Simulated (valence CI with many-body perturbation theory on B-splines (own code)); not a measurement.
Values are calculated unless marked as measured or tabulated.
**No XXXI: what the settings do**

Method: valence CI with perturbative core correlation (CI+MBPT): four valence electrons over a frozen Dirac-Fock core [Xe] 4f14, radial functions for each j: 6 s, 6 p, 5 d, 5 f, 1 g, with the one-electron correlation potential Σ1 (screened to all orders), the two-electron term Σ2, the three-electron term Σ3, Breit, model QED; selected single and double excitations, second order for the rest, scaled by the run's own slope (own B-spline code, finite nucleus).

The last digits are not significant, and no measured levels were compared; by estimate large intervals hold to a few tenths of a per cent, small ones and those within an open d or f shell to about a per cent. Only levels of the ground parity were solved; by the run's estimate the other parity begins above the list, which can be wrong where configurations are misplaced.

The reference run has the lowest level (5d3/2^4) J=0 and an ionisation energy of 935.354 eV. Its largest variational space holds 8594 state functions.

Levels are named by their leading jj configuration (3d3/2^4 stands for four electrons in 3d with j = 3/2), which in mixed levels can hold well under half, so a name can repeat and another be missing. Letters in brackets count levels of one name in rising energy.

| Level | Reference (cm⁻¹) | Shift (cm⁻¹) |
| --- | --- | --- |
| (5d3/2^3 5d5/2) J=1 | 153882 | -526 |
| (5d3/2^3 5d5/2) J=4 | 182833 | +259 |
| (5d3/2^3 5d5/2) J=2 | 187246 | +347 |
| (5d3/2^3 5d5/2) J=3 | 194245 | +497 |
| (5d3/2^2 5d5/2^2) J=0 [a] | 328100 | -737 |
| (5d3/2^2 5d5/2^2) J=2 [a] | 328220 | -320 |
| (5d3/2^2 5d5/2^2) J=4 [a] | 336254 | -324 |
| (5d3/2^2 5d5/2^2) J=3 [a] | 338312 | -233 |
| (5d3/2^2 5d5/2^2) J=5 | 349260 | +166 |
| (5d3/2^2 5d5/2^2) J=1 | 357454 | +331 |
| (5d3/2^2 5d5/2^2) J=6 | 357927 | +413 |
| (5d3/2^2 5d5/2^2) J=3 [b] | 364800 | +649 |

The ionisation energy moves by -0.349 eV.

(1) Which of these changes was made?
A. correlating orbitals by l 3 3 3 3 1 → 4 4 3 0 0; scale of Σ1 1 → 0.9
B. lowest core n in screening and Σ2 4 → 3
C. correlating orbitals by l 3 3 3 3 1 → 4 4 3 0 0

Answers

(1) A. correlating orbitals by l 3 3 3 3 1 → 4 4 3 0 0; scale of Σ1 1 → 0.9.

Time and hardware: 4 timed runs behind this needed 73 s to 2.2 min of wall time each, on one thread of Arm Neoverse N1. The hosts were shared, so the times are rough.
